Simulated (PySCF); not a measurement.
Isomers of C7H11P.

All values: PBE0/pcSseg-1 (PySCF) at GFN2-xTB geometries, gas phase, one conformer each.

Question: Rank by the highest Hirshfeld charge on any atom, highest value first.
A. `[P:1]#[C:2][CH:3]1[CH2:4][CH2:5][CH2:6][CH2:7][CH2:8]1` with C2–C3–C4–C5 66°, C3–C4–C5–C6 58°, C4–C5–C6–C7 -58°, C5–C6–C7–C8 58°
B. `[CH2:1]=[CH:2][CH2:3][P:4]1[CH2:5][CH:6]=[CH:7][CH2:8]1` with C1–C2–C3–P4 -110°, C2–C3–P4–C5 166°, C3–P4–C5–C6 -81°, P4–C5–C6–C7 -13°, C6–C7–C8–P4 13°, C3–P4–C8–C7 80°
C. `[CH3:1]/[CH:2]=[CH:3]\[P:4]1[CH2:5][CH:6]=[CH:7][CH2:8]1` with C2–C3–P4–C5 -130°, C3–P4–C5–C6 -80°, P4–C5–C6–C7 -13°, C6–C7–C8–P4 13°, C3–P4–C8–C7 80°
D. `[CH2:1]=[CH:2]/[CH:3]=[P:4]/[CH:5]1[CH2:6][CH2:7][CH2:8]1` with C1–C2–C3–P4 179°, C3–P4–C5–C6 53°, P4–C5–C6–C7 -132°, C5–C6–C7–C8 9°, C6–C7–C8–C5 -9°, P4–C5–C8–C7 133°
E. `[CH:1]#[C:2][P:3]([CH2:4][CH3:5])[C:6](=[CH2:7])[CH3:8]` with C2–P3–C4–C5 69°, C2–P3–C6–C7 -4°
F. `CC=P1(C)C=CC=C1`

Answer: F (+0.352 e), E (+0.186 e), C (+0.157 e), B (+0.145 e), D (+0.091 e), A (+0.053 e).

Question: Rank by HOMO energy, lowest first.
A. `[CH2:1]=[CH:2][C:3]1=[C:4]([CH3:5])[PH:6][CH2:7][CH2:8]1` with C1–C2–C3–C4 -171°, C3–C4–P6–C7 12°, C4–P6–C7–C8 -22°, P6–C7–C8–C3 27°, C2–C3–C8–C7 163°
B. `[P:1]#[C:2][CH:3]1[CH2:4][CH2:5][CH2:6][CH2:7][CH2:8]1` with C2–C3–C4–C5 66°, C3–C4–C5–C6 58°, C4–C5–C6–C7 -58°, C5–C6–C7–C8 58°
C. `[CH3:1]/[CH:2]=[CH:3]\[P:4]1[CH2:5][CH:6]=[CH:7][CH2:8]1` with C2–C3–P4–C5 -130°, C3–P4–C5–C6 -80°, P4–C5–C6–C7 -13°, C6–C7–C8–P4 13°, C3–P4–C8–C7 80°
D. `[CH:1]#[C:2][CH2:3][P:4]([CH3:5])[CH:6]1[CH2:7][CH2:8]1` with C2–C3–P4–C5 -70°, C3–P4–C6–C7 -94°
E. `CC=P1(C)C=CC=C1`
F. `[CH3:1][CH2:2][P:3]1[CH:4]=[CH:5][CH2:6][CH:7]=[CH:8]1` with C1–C2–P3–C4 -49°, C2–P3–C4–C5 132°, C4–C5–C6–C7 -31°, C5–C6–C7–C8 32°, C2–P3–C8–C7 -132°

Answer: B (-7.35 eV), D (-6.81 eV), C (-6.65 eV), A (-6.27 eV), F (-6.11 eV), E (-4.93 eV).

Question: Rank by the lowest Hirshfeld charge on any atom, highest value first.
A. `[CH:1]#[C:2][CH2:3][P:4]([CH3:5])[CH:6]1[CH2:7][CH2:8]1` with C2–C3–P4–C5 -70°, C3–P4–C6–C7 -94°
B. `[CH3:1]/[CH:2]=[CH:3]\[P:4]1[CH2:5][CH:6]=[CH:7][CH2:8]1` with C2–C3–P4–C5 -130°, C3–P4–C5–C6 -80°, P4–C5–C6–C7 -13°, C6–C7–C8–P4 13°, C3–P4–C8–C7 80°
C. `[P:1]#[C:2][CH:3]1[CH2:4][CH2:5][CH2:6][CH2:7][CH2:8]1` with C2–C3–C4–C5 66°, C3–C4–C5–C6 58°, C4–C5–C6–C7 -58°, C5–C6–C7–C8 58°
D. `[CH2:1]=[CH:2]/[CH:3]=[P:4]/[CH:5]1[CH2:6][CH2:7][CH2:8]1` with C1–C2–C3–P4 179°, C3–P4–C5–C6 53°, P4–C5–C6–C7 -132°, C5–C6–C7–C8 9°, C6–C7–C8–C5 -9°, P4–C5–C8–C7 133°
E. `CC=P1(C)C=CC=C1`

Answer: C (-0.072 e), D (-0.099 e), B (-0.122 e), A (-0.168 e), E (-0.228 e).

All values together:

| SMILES | μ (D) | HOMO (eV) | LUMO (eV) | lowest IAO charge (e) | highest IAO charge (e) | lowest Hirshfeld charge (e) | highest Hirshfeld charge (e) |
| --- | --- | --- | --- | --- | --- | --- | --- |
| C=CC1=C(C(C)C)P1 | 1.97 | -6.25 | -1.11 | -0.414 (C) | +0.224 (P) | -0.115 (C) | +0.052 (H) |
| CCP1C=CCC=C1 | 1.33 | -6.11 | 0.06 | -0.431 (C) | +0.524 (P) | -0.125 (C) | +0.146 (P) |
| C=CC1=C(C)PCC1 | 1.00 | -6.27 | -0.89 | -0.428 (C) | +0.325 (P) | -0.121 (C) | +0.099 (P) |
| CC=P1(C)C=CC=C1 | 2.42 | -4.93 | -1.88 | -0.669 (C) | +1.163 (P) | -0.228 (C) | +0.352 (P) |
| P#CC1CCCCC1 | 1.69 | -7.35 | -0.95 | -0.287 (C) | +0.177 (P) | -0.072 (C) | +0.053 (H) |
| C=CCP1CC=CC1 | 1.12 | -6.69 | 0.15 | -0.449 (C) | +0.464 (P) | -0.120 (C) | +0.145 (P) |
| C/C=C\P1CC=CC1 | 0.89 | -6.65 | 0.02 | -0.445 (C) | +0.467 (P) | -0.122 (C) | +0.157 (P) |
| C=CC1=C(C)CPC1 | 1.48 | -6.31 | -0.70 | -0.443 (C) | +0.333 (P) | -0.118 (C) | +0.102 (P) |
| C=C/C=P/C1CCC1 | 1.49 | -6.41 | -1.97 | -0.375 (C) | +0.334 (P) | -0.099 (C) | +0.091 (P) |
| C#CCP(C)C1CC1 | 1.60 | -6.81 | 0.83 | -0.611 (C) | +0.527 (P) | -0.168 (C) | +0.173 (P) |
| C#CP(CC)C(=C)C | 1.26 | -6.66 | -0.14 | -0.422 (C) | +0.548 (P) | -0.122 (C) | +0.186 (P) |
| C#CCP(C=C)CC | 1.45 | -6.88 | -0.41 | -0.450 (C) | +0.511 (P) | -0.126 (C) | +0.166 (P) |

Conformers: `[CH2:1]=[CH:2][C:3]1=[C:4]([CH:5]([CH3:6])[CH3:7])[PH:8]1` with C1–C2–C3–C4 -174°, C3–C4–C5–C6 -1°; `[CH3:1][CH2:2][P:3]1[CH:4]=[CH:5][CH2:6][CH:7]=[CH:8]1` with C1–C2–P3–C4 -49°, C2–P3–C4–C5 132°, C4–C5–C6–C7 -31°, C5–C6–C7–C8 32°, C2–P3–C8–C7 -132°; `[CH2:1]=[CH:2][C:3]1=[C:4]([CH3:5])[PH:6][CH2:7][CH2:8]1` with C1–C2–C3–C4 -171°, C3–C4–P6–C7 12°, C4–P6–C7–C8 -22°, P6–C7–C8–C3 27°, C2–C3–C8–C7 163°; `[P:1]#[C:2][CH:3]1[CH2:4][CH2:5][CH2:6][CH2:7][CH2:8]1` with C2–C3–C4–C5 66°, C3–C4–C5–C6 58°, C4–C5–C6–C7 -58°, C5–C6–C7–C8 58°; `[CH2:1]=[CH:2][CH2:3][P:4]1[CH2:5][CH:6]=[CH:7][CH2:8]1` with C1–C2–C3–P4 -110°, C2–C3–P4–C5 166°, C3–P4–C5–C6 -81°, P4–C5–C6–C7 -13°, C6–C7–C8–P4 13°, C3–P4–C8–C7 80°; `[CH3:1]/[CH:2]=[CH:3]\[P:4]1[CH2:5][CH:6]=[CH:7][CH2:8]1` with C2–C3–P4–C5 -130°, C3–P4–C5–C6 -80°, P4–C5–C6–C7 -13°, C6–C7–C8–P4 13°, C3–P4–C8–C7 80°; `[CH2:1]=[CH:2][C:3]1=[C:4]([CH3:5])[CH2:6][PH:7][CH2:8]1` with C1–C2–C3–C4 -172°, C3–C4–C6–P7 17°, C4–C6–P7–C8 -22°, C6–P7–C8–C3 23°, C2–C3–C8–P7 164°; `[CH2:1]=[CH:2]/[CH:3]=[P:4]/[CH:5]1[CH2:6][CH2:7][CH2:8]1` with C1–C2–C3–P4 179°, C3–P4–C5–C6 53°, P4–C5–C6–C7 -132°, C5–C6–C7–C8 9°, C6–C7–C8–C5 -9°, P4–C5–C8–C7 133°; `[CH:1]#[C:2][CH2:3][P:4]([CH3:5])[CH:6]1[CH2:7][CH2:8]1` with C2–C3–P4–C5 -70°, C3–P4–C6–C7 -94°; `[CH:1]#[C:2][P:3]([CH2:4][CH3:5])[C:6](=[CH2:7])[CH3:8]` with C2–P3–C4–C5 69°, C2–P3–C6–C7 -4°; `[CH:1]#[C:2][CH2:3][P:4]([CH:5]=[CH2:6])[CH2:7][CH3:8]` with C2–C3–P4–C5 -165°, C3–P4–C5–C6 -126°, C3–P4–C7–C8 -171°.

Cost: 12 timed runs behind this (PBE0/pcSseg-1 NMR shielding; inputs of 19 atoms) took 16 s to 1.7 min of wall time each (median 36 s), on one thread of various AMD EPYC and Arm Neoverse processors (where recorded). Some hosts were shared, so the times are rough.
